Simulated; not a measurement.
Values are calculated unless marked as measured or tabulated.
Ionisation of Hs, [Rn] 5f14 6d6 7s2, to Hs+, [Rn] 5f14 6d5 7s2, under several functionals. Scalar-relativistic Kohn-Sham, spin-polarised, spherical densities, finite nucleus; open shells are filled with parallel spins first (spin-orbit coupling, left out, can overturn this in heavy ions); a radial shooting solver on a logarithmic mesh with Libxc functionals. Known Delta-SCF values: BP86 8.181 eV; exchange-only LDA 6.779 eV. What does LDA (Slater exchange, Perdew-Wang correlation) give, and what is its highest occupied eigenvalue?

Answer. 8.431 eV by Delta-SCF; the 6d eigenvalue is -4.277 eV. NIST: 7.6 eV (semi-empirical).

Time and hardware: 10 timed runs behind this took 0.41 to 0.48 s of wall time each (median 0.46 s), on one thread (processor not recorded).
